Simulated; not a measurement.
Trial structure: Hf2O4, start arrangement: octahedron, atoms in the order O-Hf-O-Hf-O-O.

```xyz
6

O      0.0000     0.0000     1.4810
Hf     1.4749     0.0000     0.0000
O      0.0000     1.4749     0.0000
Hf    -1.4749     0.0000     0.0000
O      0.0000    -1.4749     0.0000
O      0.0000     0.0000    -1.4810
```
Charge 0, spin multiplicity 1.

Calculation: PBE0-D3(BJ)/def2-TZVP with def2 ECPs, restricted.

After 6 energy evaluations the energy has fallen by 82.9 kcal/mol and the network of the start is kept, and the end is three-dimensional, 9 bonds (2 Hf with 5 neighbours, 4 O with 2 neighbours). The end point (D4h): saddle of order 3, 440i, 238i, 238i cm⁻¹. The lowest imaginary mode moves mainly O1, O3, O6, O5. The symmetry of the start probably held the run here.
Displaced along the imaginary mode, the structure relaxes by a further 17.7 kcal/mol and now the bonds are those of the previous point: three-dimensional, 9 bonds (2 Hf with 5 neighbours, 4 O with 2 neighbours) (now against before: Hf–O 1.87/2.30 against 2.04 Å; Hf–Hf 2.58 against 2.44 Å; sorted bond angles differing by up to 17°). The end point (D2d): saddle of order 2, 180i, 180i cm⁻¹. The lowest imaginary mode moves mainly O3, O5, O6, O1.
Pushed off the saddle, the structure relaxes by a further 103.1 kcal/mol and now the atoms rearrange to a network that is three-dimensional, 6 bonds (2 Hf with 3 neighbours, 2 O with 1 neighbour, 2 O with 2 neighbours). No longer counted as bonds: O1–Hf4 (2.30 → 4.05 Å), Hf2–Hf4 (2.58 → 2.97 Å), Hf2–O5 (2.30 → 4.05 Å). The end point (C2v): minimum.

Final geometry:
Bond lengths (Å): O1–Hf2 1.768, Hf2–O3 1.978, Hf2–O6 1.978, O3–Hf4 1.978, Hf4–O5 1.768, Hf4–O6 1.978; angles (°): O1–Hf2–O3 111.0, O1–Hf2–O6 111.0, O3–Hf2–O6 82.3, Hf2–O3–Hf4 97.4, O3–Hf4–O5 111.0, O3–Hf4–O6 82.3, O5–Hf4–O6 111.0, Hf2–O6–Hf4 97.4.

Spin–orbit coupling is left out, which matters for heavy atoms. The multiplicity was held at 1; other spin states were not compared, and one may lie lower. Bonds are judged by distance (1.2 times the sum of covalent radii, 1.32 for bridging hydrogen, 1.5 where pieces are held stiffly; atoms across a flat four-ring of two O, N, S or halogen bridges, and doubly bridged s-block atoms, are not joined).
